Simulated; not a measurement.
The numbers below are computed, except where a source is named.
Problem. Excited configurations of Am2+: one electron is placed in a higher orbital outside [Rn] 5f6. The ground configuration is [Rn] 5f7. Level of theory: Dirac Kohn-Sham, LDA (Slater exchange, Perdew-Wang correlation), spin-unpolarised, spherical densities, finite nucleus; open shells fill j = l - 1/2 first; Fermi nuclear charge, rms radius 5.9048 fm (a radial shooting solver on a logarithmic mesh with Libxc functionals). Excitation = E - E(ground); binding = E(ion) - E, where the ion is the core of charge +3; n* = 3/sqrt(2 binding) in atomic units, and the quantum defect is n - n*.

outer orbital  excitation (eV)  binding (eV)     n*  quantum defect  eigenvalue (eV)  <r> (bohr)
6d3/2                    2.570        19.269  2.521           3.479          -15.041       2.574
6f5/2                   14.008         7.831  3.954           2.046           -6.235       5.815
7p1/2                    6.275        15.563  2.805           4.195          -12.965       3.856
7d3/2                   12.666         9.172  3.654           3.346           -7.655       5.978
7f5/2                   16.660         5.179  4.863           2.137           -4.306       10.10

Estimate the row for 7s1/2.

Solution. excitation (eV) 1.981; binding (eV) 19.857; n* 2.483; quantum defect 4.517; eigenvalue (eV) -16.708; <r> (bohr) 3.304. The Delta-SCF ionisation energy is 21.839 eV (NIST Atomic Spectra Database: 21.7 eV, semi-empirical). Self-interaction in the functional shifts the binding energies and quantum defects, so they are the method's values and not measured ones. Spin polarisation and multiplet splitting are left out, so open shells lie too high by an amount that depends on their filling.

Beside tabulated values, note that spin-unpolarised runs miss the spin-polarisation part of the exchange energy of open shells.

Time and hardware: 8 timed runs behind this took 0.25 to 0.28 s of wall time each (median 0.27 s), on one thread (processor not recorded).
